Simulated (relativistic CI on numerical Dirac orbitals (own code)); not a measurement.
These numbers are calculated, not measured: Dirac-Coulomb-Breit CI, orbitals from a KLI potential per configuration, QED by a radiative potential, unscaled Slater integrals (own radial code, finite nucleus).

The strongest absorption lines from the ground level of an ion, among the configurations computed and to levels below about 4380 eV (vacuum wavelength in nm, gf): 0.39549 (0.12), 0.60816 (1.1), 0.86001 (2.1), 2.2681 (1.6), 3.9264 (0.049).

Problem. Which ion is it?
A. Md LXVI
B. Mc LXXX
C. Hs LXXIII
D. Mc LXXXII

Solution. B. Mc LXXX has 36 electrons and the ground level 4s2 4p6 1S_0; the strongest line goes to 4s2 4p5 4d 3D°_1. The pattern of lines fixes the number of electrons, and along that sequence the line energies rise steadily with the charge (about as its square where n changes within one kind of shell, about linearly where n is kept but much faster in heavy ions where fine structure, which grows about as Z⁴, sets the gap, and irregularly where shells cross), which fixes Z. Configurations outside the model, such as inner-shell arrays, can give stronger lines. At this charge energies of transitions that change n are usually good to better than 1 %, and those within a shell (Δn = 0) to a few per cent.

LS names give the leading component of a level, which can be under half, so a name can repeat, a term be missing and a line seem to break the LS rules.

The run behind this took 0.93 s of wall time on one thread of Intel Xeon 6975P-C (Granite Rapids). The host was shared, so the time is rough.
